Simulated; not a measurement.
Results of a calculation; reference values are marked as such.
Species: Fl. Configuration: [Rn] 5f14 6d9 7s2 7p2 7d1 (a chosen configuration; the ground configuration is not known).

Level of theory: Dirac Kohn-Sham, exchange-only PBE, spin-unpolarised, spherical densities, point nucleus; open shells are shared between the two j in proportion to 2j + 1 (a radial shooting solver on a logarithmic mesh with Libxc functionals).

Energy parts (hartree):
part                    energy
total              -49953.2213
kinetic             75265.9534
electron-nucleus  -142085.6510
Hartree             17592.4995
exchange             -726.0231

Orbitals (lengths in bohr, moments of r in powers of bohr; <r^-3> diverges for s and p1/2):
orbital      occ.  eigenvalue (hartree)  <r^-3>       <r^4>       <r>  small-component weight
1s1/2           2             -7459.577       -   5.371e-08  0.009360                2.20e-01
2s1/2           2             -1530.528       -   6.359e-06   0.03848                5.45e-02
2p1/2           2             -1481.832       -   3.332e-06   0.02983                5.46e-02
2p3/2           4             -1036.879   79400  0.00001082   0.04370                4.03e-02
3s1/2           2             -411.5877       -   0.0002323    0.1026                1.91e-02
3p1/2           2             -390.3654       -   0.0001889   0.09506                1.90e-02
3p3/2           4             -282.3239   21780   0.0004407    0.1198                1.48e-02
3d3/2           4             -253.4309    3951   0.0002638    0.1020                1.47e-02
3d5/2           6             -235.5913    2584   0.0003249    0.1086                1.38e-02
4s1/2           2             -118.8024       -    0.004369    0.2206                7.46e-03
4p1/2           2             -108.8713       -    0.004239    0.2167                7.34e-03
4p3/2           4             -77.90610    6440    0.008751    0.2616                5.71e-03
4d3/2           4             -63.79898    1147    0.008227    0.2528                5.47e-03
4d5/2           6             -58.95134   721.9    0.009741    0.2644                5.15e-03
4f5/2           6             -40.46212   197.6    0.007852    0.2435                4.79e-03
4f7/2           8             -39.02766   178.2    0.008491    0.2489                4.66e-03
5s1/2           2             -31.61400       -     0.06258    0.4355                2.86e-03
5p1/2           2             -27.24407       -     0.06866    0.4431                2.73e-03
5p3/2           4             -18.26496    1860      0.1400    0.5304                2.06e-03
5d3/2           4             -12.29022   301.3      0.1821    0.5586                1.82e-03
5d5/2           6             -11.04889   185.5      0.2173    0.5839                1.69e-03
5f5/2           6              -3.96335   38.54      0.4343    0.6668                1.26e-03
5f7/2           8              -3.69273   34.16      0.4784    0.6825                1.21e-03
6s1/2           2              -6.25301       -       1.036    0.8801                8.78e-04
6p1/2           2              -4.66430       -       1.371    0.9375                7.73e-04
6p3/2           4              -2.70355   380.5       3.287     1.162                5.13e-04
6d3/2         3.6              -0.94437   41.89       9.433     1.459                3.23e-04
6d5/2         5.4              -0.77829   24.18       12.61     1.560                2.82e-04
7s1/2           2              -0.75438       -       35.38     2.086                1.60e-04
7p1/2    0.666667              -0.39888       -       80.43     2.505                1.08e-04
7p3/2     1.33333              -0.20043   32.92       296.4     3.432                5.39e-05
7d3/2         0.4              -0.01746  0.4981       21460     9.113                6.10e-06
7d5/2         0.6              -0.01556  0.2740       28840     9.891                5.09e-06

The highest occupied level is 7d5/2 at -0.423 eV. Summed over all electrons, <r^2> = 194.3 bohr^2, which gives a Langevin (diamagnetic) susceptibility term of -154 x 10^-6 cm^3/mol. The density falls to 0.001 e/bohr^3 at r = 4.80 bohr.

The calculation behind this took 0.37 s of wall time on one thread (processor not recorded).
